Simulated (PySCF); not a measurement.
Some computed properties have been withheld. Give your best values.

Species: C₇H₉FO₂.
Structure used (PBE0-D3(BJ)/def2-SVP), in Å, numbered top down from 1:
```xyz
19
C7H9FO2 angstrom
C     -1.781    1.838    0.907
C     -1.383    0.376    0.671
C     -1.663   -0.056   -0.742
C     -0.705   -0.427   -1.592
O      0.621   -0.492   -1.273
C      0.946   -0.229    0.022
O      2.265   -0.344    0.228
C      2.901   -1.445   -0.354
F      4.019   -1.672    0.359
C      0.071    0.123    0.969
H     -1.581    2.134    1.949
H     -1.207    2.505    0.246
H     -2.854    1.994    0.711
H     -1.999   -0.241    1.355
H     -2.692   -0.040   -1.110
H     -0.875   -0.722   -2.628
H      3.181   -1.223   -1.398
H      2.247   -2.335   -0.309
H      0.461    0.276    1.976
```

```json
{"property": "point group", "level": "PBE0-D3(BJ)/def2-SVP", "value": "?"}
{"property": "rotational constants A, B, C", "level": "PBE0-D3(BJ)/def2-SVP", "value": "?"}
{"property": "dipole moment", "level": "CAM-B3LYP/def2-SVPD", "value": "?"}
{"property": "HOMO energy", "level": "CAM-B3LYP/def2-SVPD", "value": "-7.60 eV"}
{"property": "LUMO energy", "level": "CAM-B3LYP/def2-SVPD", "value": "1.06 eV"}
{"property": "lowest singlet excitation", "level": "TDDFT CAM-B3LYP/def2-SVPD", "value": "?"}
{"property": "strongest line among the 10 lowest singlet transitions", "level": "TDDFT CAM-B3LYP/def2-SVPD", "value": "S7 at 7.42 eV (167 nm, f = 0.283)"}
{"property": "lowest triplet excitation (Tamm–Dancoff)", "level": "TDA CAM-B3LYP/def2-SVPD", "value": "3.91 eV"}
{"property": "static isotropic polarisability", "level": "CAM-B3LYP/def2-SVPD", "value": "90.6 au"}
{"property": "vertical ionisation energy", "level": "ΔSCF CAM-B3LYP/def2-SVPD", "value": "?"}
{"property": "electronic spatial extent ⟨r²⟩ about the centre of nuclear charge", "level": "CAM-B3LYP/def2-SVPD", "value": "1766 bohr²"}
{"property": "13C chemical shifts (computed TMS as zero) by class", "level": "GIAO HF/pcSseg-1", "value": "?"}
{"property": "1H chemical shifts (computed TMS as zero) by class", "level": "GIAO HF/pcSseg-1", "value": "6.23 (H16), 5.19 (H17), 4.86 (H15), 4.69 (H18), 4.44 (H19), 2.52 (H14), 1.14 (H11/H12/H13) ppm"}
{"property": "isotropic shieldings of nuclei other than C and H, by class", "level": "GIAO HF/pcSseg-1", "value": "202 (O5), 237 (O7), 391 (F9) ppm"}
```

Electronic properties: PySCF, gas phase, density fitting. One conformer (not necessarily the lowest) at the PBE0-D3(BJ)/def2-SVP geometry, without solvent or vibrations. NMR classes are plain means over equivalent atoms (diastereotopic ones count apart unless rotation or inversion swaps them), as if these changed places fast; in this geometry the members of some classes differ.

What are the rotational constants A, B, C?

3.259, 0.722, 0.620 GHz.

The 13C chemical shifts (computed TMS as zero) by class?

157.6 (C6), 144.4 (C4), 115.7 (C3), 91.4 (C8), 87.9 (C10), 27.5 (C1), 23.0 (C2) ppm.

Give the lowest singlet excitation.

5.30 eV (234 nm, f = 0.008).

The vertical ionisation energy?

8.29 eV.

The point group?

C1.

The dipole moment?

2.80 D.

A dipole of 2.80 D is allowed in C1, and pure rotational transitions are dipole-allowed. In wavenumbers S1 is 42800 cm⁻¹ (1 eV = 8065.54 cm⁻¹). The largest Löwdin shares of the HOMO are 0.24 on C10, 0.17 on O5, 0.15 on C6 and 0.10 on C3. The polarisability is 13.43 Å³ as a volume (1 au = 0.148185 Å³), or 1.19 au for each of the 76 electrons. The dipole matches unit charges of opposite sign 0.58 Å apart (1 e·Å = 4.8032 D). The vertical singlet–triplet gap S1 − T1 is 1.39 eV (TDDFT singlet less Tamm–Dancoff triplet; S1: HOMO→LUMO, weight 0.95; T1: HOMO→LUMO, weight 0.75).

Wall-clock times with 19 atoms in the input: HF/pcSseg-1 NMR shielding, 20 s; TDDFT CAM-B3LYP/def2-SVPD, 3.5 min; PBE0-D3(BJ)/def2-SVP geometry optimisation, 3.6 min. They ran on one thread (processor not recorded). This isn't a like-for-like benchmark.
